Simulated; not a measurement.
Species: Fe. Configuration: [Ne] 3s2 3p5 3d6 4s2 4d1 (not the ground configuration).

Method: scalar-relativistic Kohn-Sham, XLYP, spin-polarised, spherical densities, point nucleus; open shells are filled with parallel spins first; computed with a radial shooting solver on a logarithmic mesh with Libxc functionals.

Energy parts (eV):
part                      energy
total                 -34581.417
kinetic                34998.760
electron-nucleus      -82395.329
Hartree                14334.027
exchange-correlation   -1518.876

Orbitals (lengths in bohr, moments of r in powers of bohr; <r^-3> diverges for s and p1/2):
| orbital | occ. | eigenvalue (eV) | <1/r> | <r^-3> |
|---|---|---|---|---|
| 1s up | 1 | -7018.804 | 25.98 | - |
| 1s down | 1 | -7018.315 | 25.98 | - |
| 2s up | 1 | -834.5957 | 5.557 | - |
| 2s down | 1 | -832.1708 | 5.566 | - |
| 2p up | 3 | -713.6240 | 5.455 | 481.5 |
| 2p down | 3 | -711.5037 | 5.463 | 482.9 |
| 3s up | 1 | -108.5630 | 1.768 | - |
| 3s down | 1 | -102.3048 | 1.753 | - |
| 3p up | 3 | -74.3696 | 1.635 | 62.28 |
| 3p down | 2 | -68.3409 | 1.614 | 60.63 |
| 3d up | 5 | -20.5827 | 1.312 | 5.716 |
| 3d down | 1 | -15.3894 | 1.253 | 5.273 |
| 4s up | 1 | -10.9655 | 0.5180 | - |
| 4s down | 1 | -10.0737 | 0.4950 | - |
| 4p up | 0 | -5.3411 | 0.4014 | 3.953 |
| 4p down | 0 | -4.8403 | 0.3815 | 3.469 |
| 5s up | 0 | -1.6481 | 0.1640 | - |
| 4d up | 1 | -0.6195 | 0.1427 | 0.04673 |

The highest occupied level is 4d up at -0.619 eV. The configuration is held as typed, so some empty levels lie below it. Spin moment in Bohr magnetons: 6. The density falls to 0.001 e/bohr^3 at r = 4.29 bohr. Summed over all electrons, <r^2> = 124.7 bohr^2, which gives a Langevin (diamagnetic) susceptibility term of -98.8 x 10^-6 cm^3/mol.

Time and hardware: the calculation behind this took 0.21 s (wall time) on one thread (processor not recorded).
